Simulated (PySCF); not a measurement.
Electric field gradients and quadrupole coupling constants

Compound: Ga(TeMe2)F3, C2H6F3GaTe.
Z-matrix (Å and degrees, PBE0-D3(BJ)/def2-SVP geometry), rows numbered from 1:
```
Ga
Te  1  2.6935
C   2  2.1467  1   91.67
C   2  2.1491  1   85.95  3   -94.87
H   3  1.0975  2  106.29  1   -29.84
H   3  1.0966  2  109.08  1  -151.33
H   3  1.0976  2  107.59  1    88.87
H   4  1.0974  2  106.46  1    49.05
H   4  1.0961  2  109.79  1   171.06
H   4  1.0974  2  106.47  1   -68.01
F   1  1.7523  2  110.66  3   -82.75
F   1  1.7605  2  100.40  3   151.79
F   1  1.7765  2   94.89  3    36.94
```

Field gradients from the PBE0/pcSseg-1 (pcSseg-2 on Ga, def2-TZVP on Te) density (PySCF, non-relativistic but for the core potentials past Kr), principal values in atomic units, ordered |Vxx| ≤ |Vyy| ≤ |Vzz|:

| atom | Vxx | Vyy | Vzz |
| --- | --- | --- | --- |
| Ga1 | -0.4650 | -0.7683 | 1.2334 |

Question: Find the asymmetry η = (Vxx − Vyy)/Vzz and the couplings χ = eQV/h (234.96 MHz × Q in barn × V in au), with Q(69Ga) = 0.171 b.

Answer: 
| atom | environment | nucleus | η | χzz (MHz) | χxx (MHz) | χyy (MHz) |
| --- | --- | --- | --- | --- | --- | --- |
| Ga1 | gallium bonded to 3 F and Te | 69Ga | 0.25 | 49.55 | -18.68 | -30.87 |

Question: What is Vzz at Ga1 in SI units (1 au = 9.71736 × 10²¹ V/m²)?

Answer: 1.2334 au = 11.985 × 10²¹ V/m².

Question: And the gradient at the other heavy atoms, for which no coupling is worked out here?

Answer: 
| atom | environment | Vzz (au) | η |
| --- | --- | --- | --- |
| C3 | carbon bonded to Te and 3 H | 0.303 | 0.23 |
| C4 | carbon bonded to Te and 3 H | 0.310 | 0.10 |
| F11 | fluorine bonded to Ga | 1.351 | 0.08 |
| F12 | fluorine bonded to Ga | 1.302 | 0.08 |
| F13 | fluorine bonded to Ga | 1.236 | 0.10 |

Question: What couplings would deuterons (Q(2H) = 0.00286 b) have in place of the hydrogens, at this geometry?

Answer: 
```tsv
atom	bonded to	bond length (Å)	Vzz (au)	η	χzz (kHz)
H5	C3	1.098	0.2802	0.00	188
H6	C3	1.097	0.2974	0.02	200
H7	C3	1.098	0.2944	0.03	198
H8	C4	1.097	0.2859	0.01	192
H9	C4	1.096	0.2983	0.02	200
H10	C4	1.097	0.2907	0.03	195
```

Isolated species at its PBE0-D3(BJ)/def2-SVP geometry, gas phase. Atoms past krypton carry effective core potentials; spin–orbit coupling is left out. The calculation is non-relativistic apart from the core potentials, for gallium too. With a basis this small, the couplings can be 20 % off.

Run time: the PySCF run behind this (13 atoms in its input) took 2.2 min of wall time on one thread of Intel Xeon at 2.5 GHz, with a peak memory of 1.4 GiB. The host was shared with other jobs, which can slow a run.
